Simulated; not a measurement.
An input meant for B2O4H2 (charge 0, singlet; atoms displaced at random, 0.03 Å in each coordinate).

```yaml
crystal:
  periodic: [false, false, false]
  atoms:
    - {symbol: B, position_ang: [0.685645, 0.289084, -0.131621]}
    - {symbol: B, position_ang: [-1.424045, -0.081635, 0.407793]}
    - {symbol: O, position_ang: [1.923116, 0.786381, -0.236317]}
    - {symbol: O, position_ang: [-1.022347, -1.163028, -0.156239]}
    - {symbol: O, position_ang: [-0.401617, 0.871688, 0.499434]}
    - {symbol: O, position_ang: [0.381564, -1.049526, -0.533719]}
    - {symbol: H, position_ang: [2.567433, 0.172064, -0.669488]}
    - {symbol: H, position_ang: [-2.573957, 0.114848, 0.817143]}
basis:
  gaussian: {orbitals: x2c-TZVPPall}
total_charge: -3
magnetization: {spin_polarized: true, initial_magnetization: 1}
hamiltonian: {xc: {name: r2SCAN50}, dispersion: d3bjatm}
scf: {omitted_lower_state_checks: [starts]}
output: {forces: true}
```

```sh
$ dft run in.yaml --threads 4 --pin off --events-out ev --progress --plain --max-ram 3916MiB
```

Shortened log:

```
Functional definition: r2SCAN50
1246 factors; their error is unknown
mean field evaluation 1: about -9538.4922 eV, gradient 6.8e1 eV
mean field evaluation 2: about -9501.7481 eV, gradient 1.2e2 eV
mean field evaluation 4: about -9560.1638 eV, gradient 1.4e1 eV
mean field evaluation 8: about -9561.6875 eV, gradient 4.9e-1 eV
mean field evaluation 16: about -9561.7253 eV, gradient 1.8e-1 eV
mean field evaluation 32: about -9561.8143 eV, gradient 1.4e-5 eV
a density is far from that of the atoms, so the factors are made again for it
1468 factors; integrals over basis functions are off by at most 1.1e-3 eV
mean field -9561.81434408 eV, -351.3901959145 hartree, gradient 7.7e-7 eV, S^2 1.381261; 0 other end points of the search recorded, 0 dependent functions left out
reference -9561.81435201 eV, -351.3901962059 hartree; 24, 23 occupied and 190, 191 virtual orbitals, 1468 factors
Total energy: -9561.85761357 eV, -351.3917860388 hartree
Relativity: scalar
Atom 0 at     0.685645     0.289084    -0.131621 Å, force    -0.557167    -0.886409    -0.556095 eV/Å
Atom 1 at    -1.424045    -0.081635     0.407793 Å, force    -3.106506     4.815889     3.071210 eV/Å
Atom 2 at     1.923116     0.786381    -0.236317 Å, force    -0.207573     0.897372     0.496840 eV/Å
Atom 3 at    -1.022347    -1.163028    -0.156239 Å, force    -0.255188    -3.904868    -1.136829 eV/Å
Atom 4 at    -0.401617     0.871688     0.499434 Å, force     0.486757    -0.796651    -0.145491 eV/Å
Atom 5 at     0.381564    -1.049526    -0.533719 Å, force     0.272625     1.272542     0.137382 eV/Å
Atom 6 at     2.567433     0.172064    -0.669488 Å, force     0.604414    -0.363735    -0.278815 eV/Å
Atom 7 at    -2.573957     0.114848     0.817143 Å, force     2.762637    -1.034140    -1.588202 eV/Å
Dipole moment:     0.993787    -0.196888    -0.309272 e Å
Checks for a lower state left out: starts
```

In this input the charge is far from what the species holds (-3 typed, 0 meant). The run converged. The result belongs to that input, not to the species as meant.

DK, ANO-RCC and x2c sets are all-electron and run with scalar relativity unless a key says otherwise. A multiply charged anion in the gas phase is held together partly by the finite basis. The highest occupied level of an anion often lies above zero with these methods, and sets without diffuse functions describe the outer electron poorly. The charge -3 doublet is spin-contaminated (final ⟨S²⟩ up to 1.38, 0.75 for a pure state).

Run time: the calculation behind this (8 atoms in its input) took 52 s on 4 threads of Intel Xeon Platinum 8259CL. The host was shared with other jobs. The program was a development build.
